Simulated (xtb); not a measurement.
xtb input:

```bash
xtb mol.xyz --gfn 2 --ohess tight --chrg 1 --uhf 0
```
mol.xyz:
```
3

Sb     0.88929056     0.48906586     0.29876756
Br    -0.77858511     1.08733674    -1.38814130
Br    -0.08576854    -1.59021977     1.06205282
```

Q: Predict the final energy.

A: -10.00448 Eh (GFN2-xTB).

It need not be the lowest isomer of its formula.
